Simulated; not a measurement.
C₄H₁₄Si₄, a cluster cut from wurtzite SiC (hydrogen-capped). Total charge 0; singlet. Geometry PBE-D4/def2-SVP.

```
atom   x (Å)   y (Å)   z (Å)
 Si1   0.802   0.012  -1.863
  C2   1.641   1.066  -0.511
 Si3  -1.934   0.429  -0.435
  C4  -0.704  -0.864  -1.097
  C5  -1.058   1.467   0.905
 Si6   0.738   0.905   1.150
 Si7  -0.136  -1.998   0.321
  C8   0.725  -0.926   1.645
  H9   0.357   0.883  -3.011
 H10   1.767  -1.014  -2.405
 H11   1.659   2.132  -0.822
 H12   2.700   0.752  -0.392
 H13  -2.402   1.314  -1.564
 H14  -3.143  -0.265   0.142
 H15  -1.205  -1.478  -1.878
 H16  -1.076   2.541   0.622
 H17  -1.608   1.383   1.867
 H18   1.418   1.739   2.209
 H19   0.813  -3.044  -0.210
 H20  -1.327  -2.710   0.914
 H21   1.769  -1.278   1.794
 H22   0.208  -1.045   2.621
```

B3LYP takes the VWN-RPA correlation.

Estimate the orbital energies around the gap (eV) with PBE-D4/def2-SVP, PBE-D4/def2-TZVP, BLYP-D4/def2-TZVP, B3LYP-D4/6-31G, PBE0-D4/def2-SVP.


```csv
orbital,PBE-D4/def2-SVP,PBE-D4/def2-TZVP,BLYP-D4/def2-TZVP,B3LYP-D4/6-31G,PBE0-D4/def2-SVP
HOMO−9,-8.48,-8.51,-8.39,-9.67,-9.88
HOMO−8,-8.47,-8.51,-8.39,-9.66,-9.88
HOMO−7,-8.27,-8.31,-8.19,-9.37,-9.66
HOMO−6,-8.27,-8.31,-8.19,-9.37,-9.66
HOMO−5,-7.52,-7.59,-7.53,-8.69,-8.87
HOMO−4,-7.49,-7.50,-7.34,-8.47,-8.77
HOMO−3,-7.49,-7.50,-7.34,-8.47,-8.77
HOMO−2,-6.81,-6.86,-6.75,-7.74,-8.05
HOMO−1,-6.74,-6.79,-6.68,-7.65,-7.98
HOMO,-6.74,-6.79,-6.68,-7.65,-7.98
LUMO,-0.25,-0.63,-0.48,0.61,0.56
LUMO+1,-0.09,-0.36,-0.19,1.01,0.73
LUMO+2,-0.09,-0.36,-0.18,1.01,0.73
LUMO+3,0.27,-0.24,-0.15,1.21,1.10
LUMO+4,0.74,0.25,0.39,1.73,1.61
LUMO+5,0.75,0.25,0.39,1.73,1.61
```

Wall times with 22 atoms in the input: B3LYP-D4/6-31G single point, 2.8 s; PBE-D4/def2-SVP single point, 3.3 s; PBE0-D4/def2-SVP single point, 5 s; BLYP-D4/def2-TZVP single point, 6.5 s; PBE-D4/def2-TZVP single point, 7 s. They ran on 4 threads of Arm Neoverse V2. Launch command: `dft run in.yaml --threads 4 --pin off --events-out ev --progress --plain --max-ram 4787MiB`. The times give a sense of scale, and aren't a controlled comparison. The hosts were shared with other jobs. The program was a development build.
